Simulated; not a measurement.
Results of a calculation; reference values are marked as such.
All-electron atom: neutral meitnerium in [Rn] 5f13 6d8 7s2 (a chosen configuration; the ground configuration is not known).

Code: a radial shooting solver on a logarithmic mesh with Libxc functionals. Model: scalar-relativistic Kohn-Sham, PBE, spin-polarised, spherical densities, finite nucleus; open shells are filled with parallel spins first (spin-orbit coupling, left out, can overturn this in heavy ions); Fermi nuclear charge, rms radius 6.02 fm (estimated from 0.836 A^(1/3) + 0.57 fm).

Energy parts (Ry):
| part | energy |
|---|---|
| total | -87175.2829 |
| kinetic | 112753.6363 |
| electron-nucleus | -229928.5720 |
| Hartree | 31294.0224 |
| exchange-correlation | -1294.3695 |

Orbitals (lengths in bohr, moments of r in powers of bohr):
orbital,occ.,eigenvalue (Ry),<r^4>,<1/r>
1s down,1,-13117.88,7.405e-08,174.5
1s up,1,-13117.88,7.405e-08,174.5
2s up,1,-2635.010,9.188e-06,41.22
2s down,1,-2635.005,9.188e-06,41.22
2p up,3,-2018.448,0.00001057,30.22
2p down,3,-2018.443,0.00001057,30.22
3s up,1,-700.8983,0.0003257,14.79
3s down,1,-700.8790,0.0003257,14.79
3p up,3,-535.6832,0.0004640,11.81
3p down,3,-535.6618,0.0004640,11.81
3d up,5,-429.3055,0.0003716,10.68
3d down,5,-429.2863,0.0003715,10.68
4s up,1,-197.1000,0.006117,6.478
4s down,1,-197.0847,0.006117,6.478
4p up,3,-143.5634,0.009640,5.346
4p down,3,-143.5509,0.009638,5.346
4d up,5,-103.0504,0.01174,4.793
4d down,5,-103.0359,0.01173,4.793
4f up,7,-64.58106,0.01091,4.440
4f down,7,-64.56029,0.01090,4.440
5s up,1,-49.77843,0.09070,3.055
5s down,1,-49.72216,0.09063,3.056
5p up,3,-32.10865,0.1621,2.525
5p down,3,-32.04284,0.1620,2.526
5d up,5,-17.54304,0.2835,2.152
5d down,5,-17.47366,0.2833,2.153
6s up,1,-8.56161,1.687,1.371
6s down,1,-8.48490,1.680,1.373
5f up,7,-4.14200,0.8007,1.700
5f down,6,-4.06814,0.7968,1.701
6p up,3,-3.94806,4.388,1.056
6p down,3,-3.85832,4.382,1.057
7s up,1,-0.63328,97.07,0.4843
7s down,1,-0.57488,108.7,0.4731
6d up,5,-0.53402,33.17,0.6864
6d down,3,-0.44836,38.05,0.6771

The highest occupied level is 6d down at -6.100 eV. The density falls to 0.001 e/bohr^3 at r = 4.48 bohr.

The calculation behind this took 0.4 s (wall time) on one thread (processor not recorded).
